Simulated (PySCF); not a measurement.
**Field gradients at the hydrogen positions**

Compound: RuCp(CO)2(SiH3), C₇H₈O₂RuSi (singlet state).
Cartesian coordinates in Å at the PBE0-D3(BJ)/def2-SVP level; atoms count from 1:
```
atom  x, y, z in Å
Ru1    0.143    0.368   -0.384
C2    -0.949    0.429    1.580
C3     0.043    1.466    1.597
C4     1.317    0.856    1.494
C5     1.125   -0.563    1.412
C6    -0.273   -0.821    1.487
H7    -2.025    0.569    1.661
H8    -0.153    2.534    1.677
H9     2.276    1.372    1.481
H10    1.910   -1.314    1.344
H11   -0.744   -1.804    1.480
C12    1.475    0.318   -1.674
O13    2.317    0.288   -2.454
C14   -0.905    1.443   -1.472
O15   -1.564    2.120   -2.124
Si16  -0.833   -1.472   -1.560
H17   -2.247   -1.720   -1.114
H18   -0.087   -2.750   -1.295
H19   -0.887   -1.323   -3.051
```

Level: PBE0/pcSseg-1 (def2-TZVP on Ru) (PySCF, non-relativistic but for the core potentials past Kr); Q(2H) = 0.00286 b; rigid geometry, the same for H and D, with no vibrational averaging.

Question: Give the electric field gradient Vzz (the principal value of largest size), its asymmetry and the 2H coupling at each hydrogen.

Answer: 
```tsv
atom	bonded to	bond length (Å)	Vzz (au)	η	χzz (kHz)
H7	C2	1.089	0.3123	0.06	210
H8	C3	1.089	0.3117	0.06	209
H9	C4	1.089	0.3110	0.06	209
H10	C5	1.089	0.3125	0.06	210
H11	C6	1.089	0.3087	0.04	207
H17	Si16	1.503	0.1391	0.02	94
H18	Si16	1.503	0.1391	0.02	94
H19	Si16	1.500	0.1394	0.00	94
```

Question: Average by the element that carries the hydrogen.

Answer: on C: 209 kHz over 5 positions, mean bond length 1.089 Å; on Si: 94 kHz over 3 positions, mean bond length 1.502 Å.

Question: Give the 2H NMR doublet splittings at H8 for a magnetic field along the z, y and x axes of the gradient: 3χ/2, 3χ(1 + η)/4, 3χ(1 − η)/4.

Answer: With |χ| = 209.4 kHz and η = 0.058: 314, 166 and 148 kHz, to first order and without motion.

Isolated species at its PBE0-D3(BJ)/def2-SVP geometry, gas phase. Atoms past krypton carry effective core potentials; spin–orbit coupling is left out. The basis is small and wasn't made for field gradients, so the couplings can be 20 % off.

The run behind these numbers computed NMR shieldings as well. Time: 83 s wall (grids of density and orbitals included); peak memory 1.6 GiB. Hardware: one thread, Arm Neoverse V2 (aarch64), shared host.
